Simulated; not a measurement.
Bk II, 96 electrons, occupied as [Rn] 5f9 7s1. Method: scalar-relativistic Kohn-Sham, AM05, spin-polarised, spherical densities, finite nucleus; open shells are filled with parallel spins first (spin-orbit coupling, left out, can overturn this in heavy ions); Fermi nuclear charge, rms radius 5.82 fm (estimated from 0.836 A^(1/3) + 0.57 fm); computed with a radial shooting solver on a logarithmic mesh with Libxc functionals.

Normalised radial functions P(r) = r R(r), r in bohr:

| r | 6s down | 6p down | 7s down |
|---|---|---|---|
| 0.002538 | 0.1257 | 0.0113 | 0.0402 |
| 0.002979 | 0.1323 | 0.0144 | 0.0423 |
| 0.003496 | 0.1375 | 0.0184 | 0.0439 |
| 0.004102 | 0.1405 | 0.0234 | 0.0449 |
| 0.004814 | 0.1407 | 0.0296 | 0.0450 |
| 0.005649 | 0.1370 | 0.0372 | 0.0438 |
| 0.006629 | 0.1284 | 0.0466 | 0.0410 |
| 0.007779 | 0.1140 | 0.0578 | 0.0364 |
| 0.009129 | 0.0927 | 0.0711 | 0.0296 |
| 0.01071 | 0.0639 | 0.0863 | 0.0204 |
| 0.01257 | 0.0275 | 0.1033 | 0.0088 |
| 0.01475 | -0.0159 | 0.1212 | -0.0051 |
| 0.01731 | -0.0643 | 0.1390 | -0.0206 |
| 0.02032 | -0.1142 | 0.1545 | -0.0365 |
| 0.02365 | -0.1579 | 0.1648 | -0.0505 |
| 0.02776 | -0.1930 | 0.1676 | -0.0617 |
| 0.03257 | -0.2085 | 0.1580 | -0.0666 |
| 0.03822 | -0.1957 | 0.1322 | -0.0625 |
| 0.04486 | -0.1482 | 0.0874 | -0.0473 |
| 0.05264 | -0.0655 | 0.0238 | -0.0208 |
| 0.06177 | 0.0443 | -0.0537 | 0.0143 |
| 0.07249 | 0.1615 | -0.1341 | 0.0517 |
| 0.08507 | 0.2559 | -0.1999 | 0.0818 |
| 0.09983 | 0.2923 | -0.2296 | 0.0933 |
| 0.1172 | 0.2429 | -0.2041 | 0.0773 |
| 0.1375 | 0.1024 | -0.1152 | 0.0321 |
| 0.1613 | -0.0992 | 0.0250 | -0.0325 |
| 0.1893 | -0.2952 | 0.1799 | -0.0949 |
| 0.2222 | -0.4006 | 0.2946 | -0.1277 |
| 0.2607 | -0.3484 | 0.3140 | -0.1096 |
| 0.3035 | -0.1436 | 0.2175 | -0.0426 |
| 0.3562 | 0.1707 | 0.0117 | 0.0586 |
| 0.418 | 0.4590 | -0.2345 | 0.1489 |
| 0.4905 | 0.5819 | -0.4229 | 0.1824 |
| 0.5756 | 0.4571 | -0.4646 | 0.1331 |
| 0.6755 | 0.1060 | -0.3216 | 0.0116 |
| 0.7927 | -0.3526 | -0.0269 | -0.1369 |
| 0.9303 | -0.7626 | 0.3307 | -0.2521 |
| 1.092 | -1.0042 | 0.6483 | -0.2860 |
| 1.281 | -1.0381 | 0.8497 | -0.2203 |
| 1.503 | -0.9018 | 0.9059 | -0.0691 |
| 1.764 | -0.6745 | 0.8324 | 0.1301 |
| 2.07 | -0.4372 | 0.6738 | 0.3301 |
| 2.43 | -0.2448 | 0.4840 | 0.4888 |
| 2.851 | -0.1173 | 0.3085 | 0.5792 |
| 3.346 | -0.0474 | 0.1737 | 0.5941 |
| 3.895 | -0.0169 | 0.0889 | 0.5460 |
| 4.571 | -0.0046 | 0.0379 | 0.4480 |
| 5.364 | -0.0010 | 0.0135 | 0.3267 |
| 6.295 | -0.0002 | 0.0039 | 0.2091 |
| 7.387 | 0.0000 | 0.0009 | 0.1155 |
| 8.669 | 0.0000 | 0.0002 | 0.0540 |
| 10.17 | 0.0000 | 0.0000 | 0.0208 |
| 11.94 | 0.0000 | 0.0000 | 0.0065 |

6s down: eigenvalue -59.345 eV, 5 radial nodes at r = 0.0139, 0.0581, 0.150, 0.328, 0.702 bohr, <r> = 1.33 bohr, 90 % of the charge inside 1.90 bohr. 6p down: eigenvalue -29.135 eV, 4 radial nodes at r = 0.0554, 0.157, 0.359, 0.803 bohr, <r> = 1.69 bohr, 90 % of the charge inside 2.46 bohr. 7s down (empty): eigenvalue -8.499 eV, 6 radial nodes at r = 0.0139, 0.0581, 0.149, 0.326, 0.684, 1.59 bohr, <r> = 3.71 bohr, 90 % of the charge inside 5.42 bohr.

Cost: the run behind this took 0.36 s of wall time on one thread of Arm Neoverse V2. The host was shared with other jobs, which can slow a run.
